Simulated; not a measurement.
Reactions of CH₇SSbSi, SMILES `[SiH3][CH](S)[SbH2]`.

Computed with an electronic-structure code on PBE0-D4/def2-TZVP structures; ΔE is electronic, products minus reactants. CCSD(T)/CBS adds triple-zeta CCSD(T) − MP2 to the extrapolated MP2 energy (def2 sets, frozen cores). This one scheme is used for every species. Elements past krypton have def2 core potentials. For Br, Sb outer-core shells are correlated without core-valence functions, which leaves a few kJ/mol of doubt a bond. Scalar relativity is left out up to krypton. Each species was taken in one conformer, which may not be the lowest.

Question: Order these by ΔE at CCSD(T)/CBS, lowest first. (Estimate.)
A. `[SiH3][CH](S)[SbH2]` + H₂O → `OC([SiH3])S` + stibine
B. `[SiH3][CH](S)[SbH2]` + `O[SiH]` → `[SiH]O[SiH3]` + `S[CH2][SbH2]`
C. `[SiH3][CH](S)[SbH2]` + `NC(O)(O)F` → `NC(O)(F)O[SiH3]` + `S[CH2][SbH2]`
D. `[SiH3][CH](S)[SbH2]` + `O[SiH](Br)O[SiH3]` → `[SiH3]O[SiH](Br)O[SiH3]` + `S[CH2][SbH2]`
E. `[SiH3][CH](S)[SbH2]` + `[NH2][Al]([NH2])[F]` → `[NH2][Al]([F])[NH][SiH3]` + `S[CH2][SbH2]`
F. `[SiH3][CH](S)[SbH2]` + H₂S → `[SH][SbH2]` + `[SiH3]CS`
G. `[SiH3][CH](S)[SbH2]` + H₂O → `[OH][SbH2]` + `[SiH3]CS`
H. `[SiH3][CH](S)[SbH2]` + silanol → `[SiH3]OC([SiH3])S` + stibine

Answer: D (-99.8 kJ/mol), B (-87.9 kJ/mol), C (-75.8 kJ/mol), F (-59.7 kJ/mol), E (-51.4 kJ/mol), G (-5.6 kJ/mol), H (+74.2 kJ/mol), A (+93.6 kJ/mol).

Largest T1 diagnostic: 0.016, for `O[SiH]`.

Wall times of runs on species here (3 to 13 atoms): PBE0-D4/def2-TZVP relaxation (19 runs), 0.6 s to 4.5 min each on 2 to 4 threads, plus one NVIDIA H100 GPU for one of the runs; PBE0-D4/def2-TZVP vibrational analysis (15 runs), 0.8 s to 3.7 min each on 2 to 4 threads. They ran on various AMD EPYC, Arm Neoverse and Intel Xeon processors (where recorded). Some hosts and some GPUs were shared, so the times are rough. The program was a development build.
